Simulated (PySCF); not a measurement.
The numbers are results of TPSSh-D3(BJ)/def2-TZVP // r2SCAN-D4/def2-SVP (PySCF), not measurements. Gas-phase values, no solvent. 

Reference species: [Hf(CH3)4] (neutral, multiplicity 1).

| Item | Result |
|---|---|
| HOMO | -6.69 eV |
| mean distance from the central atom to its bonded neighbours | 2.218 Å |

Changed species: [Hf(CH3)(Br)3] (3 of 4 CH3 replaced by Br; the reference has 0 of 4 CH3 replaced by Br).

Task: What does the change do to the HOMO and mean distance from the central atom to its bonded neighbours?

Result: the HOMO decreases by 1.19 eV, to -7.88 eV; the mean distance from the central atom to its bonded neighbours rises by 0.195 Å, to 2.413 Å.
